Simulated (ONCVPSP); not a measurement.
Pseudopotential generation for Ta: ONCV, PBE, scalar-relativistic.

```json
{"Element": "tantalum", "Generator": "ONCVPSP 4.0.1", "Type": "optimised norm-conserving Vanderbilt (ONCV)", "Functional": "PBE", "Relativity": "scalar-relativistic", "Frozen core": "[Kr] 4d10", "Valence charge": "27", "Reference configuration": "4f14 5s2 5p6 5d3 6s2", "Partial waves": "5s+6s: rc 1.55 bohr, ncon 5, nbas 8, qcut 10.2 1/bohr, 2 projectors; 5p: rc 2.05 bohr, ncon 5, nbas 9, qcut 8.4 1/bohr, 2 projectors, debl 0.4 Ha; 5d: rc 2.50 bohr, ncon 3, nbas 8, qcut 7.4 1/bohr, 2 projectors, debl 3.5 Ha; 4f: rc 1.00 bohr, ncon 4, nbas 9, qcut 14.4 1/bohr, 2 projectors, debl 3 Ha", "Local potential": "polynomial inside 0.75 bohr (lpopt 5, dvloc0 4 Ha)", "Core correction": "Teter function fitted to the true core (icmod 2), fcfact 0.15"}
```

All-electron outer shells of the reference configuration (PBE, scalar-relativistic, ld1.x):

```csv
shell,level (eV),outermost node (bohr),outermost maximum (bohr)
4d,-222.19,0.22,0.46
5s,-73.00,0.54,0.98
5p,-39.40,0.58,1.13
4f,-24.70,–,0.44
6s,-5.44,1.32,2.78
5d,-3.59,0.65,1.58
```

Q: Does this generation succeed?

A: No. ONCVPSP 4.0.1 stopped with "ERROR pspot: first pseudo wave function has node, program will stop": the optimised pseudo-wave of the first projector has a node, so the radial equation cannot be inverted for a potential. It happened in the s channel.

Time and hardware: the ONCVPSP run behind this lasted 0.19 s of wall time on one thread (processor not recorded).
